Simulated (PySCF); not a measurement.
CH3F2Ga, singlet, geometry from GFN2-xTB (such geometries of metal compounds can be far from the true shape); CASSCF(4,3)/STO-3G (PySCF).

This input is right and runs as meant.

The PySCF input:
```python
from pyscf import gto, scf, mcscf
import numpy

mol = gto.Mole()
mol.atom = '''
    Ga   -0.014165    0.009395   -0.010680
    F    -1.590638   -0.719744   -0.242149
    F     0.045749    1.571099   -0.802837
    C     1.506782   -0.836218    1.023645
    H     1.877832   -0.114101    1.747294
    H     2.301201   -1.097239    0.327968
    H     1.123387   -1.724797    1.518821
'''
mol.basis = 'sto-3g'
mol.charge = 0
mol.spin = 0
mol.verbose = 4
mol.build()

mf = scf.RHF(mol)
mf.kernel()
mc = mcscf.CASSCF(mf, 3, 4)
mc.fix_spin_(ss=0.0)
mc.kernel()
occ = numpy.linalg.eigvalsh(mc.fcisolver.make_rdm1(mc.ci, mc.ncas, mc.nelecas))[::-1]
ss = mc.fcisolver.spin_square(mc.ci, mc.ncas, mc.nelecas)[0]
print('natural occupations', occ.round(4), ' <S^2>', round(ss, 4))
```

It converges to -2136.11801 Eh.

Edit:
```diff
 mf.kernel()
-mc = mcscf.CASSCF(mf, 3, 4)
+mc = mcscf.CASSCF(mf, 3, 5)
 mc.fix_spin_(ss=0.0)
```

What happens when this is run?

The active electrons leave an odd number for the core. The run stops with an error: `AssertionError`.

Edit:
```diff
 mf.kernel()
-mc = mcscf.CASSCF(mf, 3, 4)
+mc = mcscf.CASSCF(mf, 4, 3)
 mc.fix_spin_(ss=0.0)
```

What does the program do after this edit?

The numbers of orbitals and electrons are swapped; PySCF takes orbitals first. The run stops with an error: `AssertionError`.
